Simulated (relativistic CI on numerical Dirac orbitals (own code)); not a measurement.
**Slater and spin-orbit integrals, Cm XXIV**

These numbers are calculated, not measured: Dirac-Coulomb-Breit CI, separate exchange-only KLI orbitals for each configuration, a model potential for QED, unscaled Slater integrals (own radial code, finite nucleus).

Slater integrals F^k, G^k are unscaled and averaged over j, outside the closed core [Kr] 4d10 4f14; ζ comes from projecting the Hamiltonian with its Breit term on Σ l·s of the shell.

- 5s²5p⁶5d⁵: F^2(5d,5d) = 145420, F^4(5d,5d) = 100520, ζ(5d) = 44288 cm⁻¹; <r>(5d) = 0.7202, <r^2>(5d) = 0.5826 (bohr units).
- 5s²5p⁶5d⁴5f: F^2(5d,5d) = 145480, F^4(5d,5d) = 100550, ζ(5d) = 44495, F^2(5d,5f) = 134050, F^4(5d,5f) = 91333, G^1(5d,5f) = 166060, G^3(5d,5f) = 106280, G^5(5d,5f) = 77544, ζ(5f) = 6593.7 cm⁻¹; <r>(5d) = 0.7197, <r^2>(5d) = 0.5818, <r>(5f) = 0.8027, <r^2>(5f) = 0.7299 (bohr units).
- 5s²5p⁵5d⁶: ζ(5p) = 441220, F^2(5d,5d) = 145520, F^4(5d,5d) = 100580, F^2(5p,5d) = 150770, G^1(5p,5d) = 186720, G^3(5p,5d) = 119270, ζ(5d) = 44511 cm⁻¹; <r>(5p) = 0.6504, <r^2>(5p) = 0.4736, <r>(5d) = 0.7196, <r^2>(5d) = 0.5816 (bohr units).

Question: Give the Racah parameters of the d shell in 5s²5p⁶5d⁵.

Answer: B = F²/49 − 5F⁴/441 = 1828 cm⁻¹ and C = 35F⁴/441 = 7978 cm⁻¹.

Averages of the first 10 configurations, taken without configuration mixing, which lowers the lowest level and can move excited configurations by several eV; other configurations of the list can lie among them:

```csv
Configuration,Parity,States,Average energy above the lowest level (eV)
5s²5p⁶5d⁵,even,252,29.4
5s²5p⁶5d⁴5f,odd,2940,174.5
5s²5p⁵5d⁶,odd,1260,182.8
5s²5p⁶5d⁴6p,odd,1260,222.7
5s²5p⁶5d³5f6s,odd,3360,315.9
5s²5p⁶5d³6s6p,odd,1440,364.4
5s²5p⁶5d³6s²,even,120,313.0
5s²5p⁶5d²5f6s²,odd,630,460.9
5s²5p⁶5d²6s²6p,odd,270,509.6
5p⁶5d⁷,even,120,608.2
```

Time and hardware: the run behind this took 1.5 s on one thread of Arm Neoverse V1. The host was shared with other jobs.
